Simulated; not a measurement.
Question: The mean radii <r> (bohr) of the occupied orbitals of an atom or ion are listed with their occupations. Method: scalar-relativistic Kohn-Sham, PBEsol, spin-polarised, spherical densities, finite nucleus; Fermi nuclear charge, rms radius of each element as measured or else 0.836 A^(1/3) + 0.57 fm; computed with a radial shooting solver on a logarithmic mesh with Libxc functionals.

| orbital | occ. | <r> |
|---|---|---|
| 1s up | 1 | 0.01505 |
| 1s down | 1 | 0.01505 |
| 2s up | 1 | 0.06328 |
| 2s down | 1 | 0.06327 |
| 2p up | 3 | 0.05801 |
| 2p down | 3 | 0.05800 |
| 3s up | 1 | 0.1621 |
| 3s down | 1 | 0.1621 |
| 3p up | 3 | 0.1645 |
| 3p down | 3 | 0.1644 |
| 3d up | 5 | 0.1489 |
| 3d down | 5 | 0.1489 |
| 4s up | 1 | 0.3328 |
| 4s down | 1 | 0.3329 |
| 4p up | 3 | 0.3477 |
| 4p down | 3 | 0.3479 |
| 4d up | 5 | 0.3480 |
| 4d down | 3 | 0.3482 |

Name the element and its charge. Open shells, if any, are filled with parallel spins first.

Answer: Z = 86, radon, charge +42: Rn42+ in [Kr] 4d8. The 1s radius gives Z: for a bare nucleus <r> = (2 gamma + 1)/(2Z) with gamma = sqrt(1 - (Z/c)^2), 0.01487 bohr for Z = 86, and screening makes it slightly larger (0.01505 here). The occupations add up to 44, and the charge is Z minus that.

The run behind this took 0.17 s of wall time on one thread (processor not recorded).
